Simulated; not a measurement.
What each rung costs, and what it gives

Saddle point of CH4F2OSi, closed shell (CH₄F₂OSi ([CH3][O][SiH]([F])[F]) → SiH₂F₂ ([F][SiH2][F]) + CH₂O ([CH2][O]); bonds formed: Si1–H4; bonds broken: Si1–O2, C3–H4), PBE0-D4/def2-TZVP structure:

| atom | x (Å) | y (Å) | z (Å) |
| --- | --- | --- | --- |
| Si1 | -0.8676 | 0.1648 | 0.4327 |
| O2 | 0.3105 | 0.7920 | -1.1057 |
| C3 | 1.1037 | -0.0839 | -0.6536 |
| H4 | 0.5325 | -0.4854 | 0.7545 |
| F5 | -1.7050 | -0.6758 | -0.6185 |
| F6 | -1.5129 | -0.3992 | 1.7939 |
| H7 | -0.9912 | 1.6084 | 0.6222 |
| H8 | 2.0717 | 0.2044 | -0.2139 |
| H9 | 1.0584 | -1.1253 | -1.0116 |

Barriers are electronic and count from the start structure reached by relaxing down the imaginary mode.

Program: an electronic-structure code. Basis: as named in each row. Cores are frozen in the correlated methods. B3LYP uses VWN-RPA correlation. Extrapolation: Hartree–Fock as exp(−7.88 √X), correlation as X^−2.97.

Times are rough, for one single point on 4 threads of a shared host (Arm Neoverse V1).

The estimate by CCSD(T) at an estimated basis limit (MP2 extrapolated from triple and quadruple zeta, plus CCSD(T) − MP2 in triple zeta) is 3.531 eV.

```
      method       basis  time (s)  barrier (eV)  method less estimate
          HF      STO-3G   under 1         5.680                 2.149
      PBE-D4      STO-3G   under 1         3.659                 0.128
       SPW92    def2-SVP   under 1         2.926                -0.605
      PBE-D4    def2-SVP   under 1         2.930                -0.601
    B3LYP-D4       6-31G   under 1         3.522                -0.009
     PBE0-D4    def2-SVP   under 1         3.223                -0.308
       SPW92  def2-TZVPP         1         3.039                -0.492
      PBE-D4  def2-TZVPP         2         3.056                -0.475
     BLYP-D4  def2-TZVPP         2         3.216                -0.315
    B3LYP-D4  def2-TZVPP         2         3.423                -0.108
    BHLYP-D4  def2-TZVPP         2         3.689                 0.157
     PBE0-D4  def2-TZVPP         2         3.322                -0.209
CAM-B3LYP-D4  def2-TZVPP         2         3.553                 0.022
     wB97M-V    def2-SVP         3         3.319                -0.212
   r2SCAN-D4  def2-TZVPP         4         3.256                -0.275
  r2SCAN0-D4  def2-TZVPP         4         3.442                -0.089
     CCSD(T)    def2-SVP         4         3.478                -0.053
  RPA on PBE  def2-TZVPP         4         3.435                -0.096
      B2PLYP  def2-TZVPP         4         3.488                -0.043
    PBE-QIDH  def2-TZVPP         4         3.515                -0.016
     wB97X-V  def2-TZVPP         6         3.468                -0.064
     wB97M-V  def2-TZVPP         7         3.418                -0.113
      B97M-V  def2-TZVPP         8         3.346                -0.185
         MP2  def2-QZVPP        24         3.596                 0.065
     CCSD(T)  def2-TZVPP       130         3.518                -0.013
```

All methods are single points on the PBE0-D4 structures.

The T1 diagnostic stays at or below 0.017.

Labels in which every atom is bracketed show which atoms are joined, not bond orders.
